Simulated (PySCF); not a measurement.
Telling isomers of C6H10ClFSi apart by NMR

Method: NMR shieldings at PBE0/pcSseg-1/GIAO, geometry: GFN2-xTB, in PySCF 2.14.0 with density-fitted response routines (single conformer, non-relativistic, in vacuum, averaged over atoms made equivalent by symmetry, fast rotation or ring inversion).

Referencing at the same level of theory: ¹H (σref 31.72) and ¹³C (σref 186.93) against TMS. Splittings of carbon signals by F and P are missing where no couplings were computed. Where no couplings were computed, multiplicities follow the n + 1 count of equivalent neighbours, and m marks all less simple cases (inequivalent or close neighbours, rings, F or P nearby). Shifts are as computed. Against solution values, carbons near 30 ppm lie about +3 ppm off and those near 130 ppm about +5 ppm; carbons on Cl a further +6 ppm. Of 1309 compounds with measured shifts, 239 miss one by over three times the rms of a fit or turn the order of signals round; such compounds aren't used in these exercises. Carbons bonded to Cl come out too deshielded.

(1) Tabulate the signals of `C=C[C@]1(F)C[Si@@H](CCl)C1`, `F[C@@H]1[C@@H]([C@@H]([SiH3])Cl)C12CC2` and their relative energies.

(2) What is the quickest way to tell C=C[C@]1(F)C[Si@@H](CCl)C1 from F[C@@H]1[C@@H]([C@@H]([SiH3])Cl)C12CC2?

Answers

(1) 
```tsv
SMILES	carbon types	δC	δH	E rel. (kcal/mol)
C=C[C@]1(F)C[Si@@H](CCl)C1	1×C 1×CH 4×CH2	150.0, 114.7, 95.0, 32.3, 31.8	6.08 (m, 1H), 5.70 (m, 1H), 5.36 (m, 1H), 4.52 (m, 1H), 3.16 (d, 2H), 2.21 (m, 2H), 1.84 (m, 2H)	0.0
F[C@@H]1[C@@H]([C@@H]([SiH3])Cl)C12CC2	1×C 3×CH 2×CH2	83.9, 50.2, 33.8, 23.1, 8.0, 7.7	4.72 (m, 1H), 3.93 (d, 3H), 2.75 (m, 1H), 1.81 (m, 1H), 1.23 (m, 1H), 1.02 (m, 1H), 0.86 (m, 1H), 0.82 (m, 1H)	28.4
```

Energies are electronic energies at PBE0/pcSseg-1 on these geometries, without zero-point or thermal terms, each for the one conformer computed, which needn't be the lowest.

(2) Count the carbon signals: 5 against 6. The first has an alkene CH at 150.0 ppm, the second a three-membered-ring carbon (CH) at 83.9 ppm. In the proton spectra the most deshielded non-exchanging signals are 6.08 (m, 1H) and 4.72 (m, 1H).

Timing: of two timed runs behind this (PBE0/pcSseg-1 NMR shielding; inputs of 19 atoms), the shorter needed 82 s of wall time and the longer 85 s, on one thread of Arm Neoverse N1. The hosts were shared with other jobs.
